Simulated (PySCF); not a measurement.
## Correlation energy of U⁷⁶⁺ (uranium, charge +76)

[Ne] 3s2 3p4, high-spin 3P determinant. Computed with PySCF 2.14 in an even-tempered Gaussian basis (16 s from 25 bohr⁻², ratio 2.5; 10 p from 33 bohr⁻², ratio 2.5; 4 d from 130 bohr⁻², ratio 2.7; 4 f from 200 bohr⁻², ratio 2.7), with no relativity, point nucleus. Frozen: 1s2; 14 electrons correlated; the 17 highest virtual orbitals of each spin left out.

```json
{"level": "CCSD", "correlation energy (mhartree)": "-588.32"}
{"level": "(T)", "correlation energy (mhartree)": "-0.62"}
{"level": "CCSD(T)", "correlation energy (mhartree)": "-588.94"}
```

Diagnostics: T1 = 0.00032, D1 = 0.0016, largest double amplitude 0.016.

Is a single reference adequate?

Yes, within this model without spin-orbit coupling: T1 lies below 0.03 and no double amplitude reaches 0.07.

At this charge a non-relativistic calculation is a model, useful for the Z dependence of the correlation energy.

Spin-orbit coupling is strong in this species, so the high-spin LS determinant is a model state.
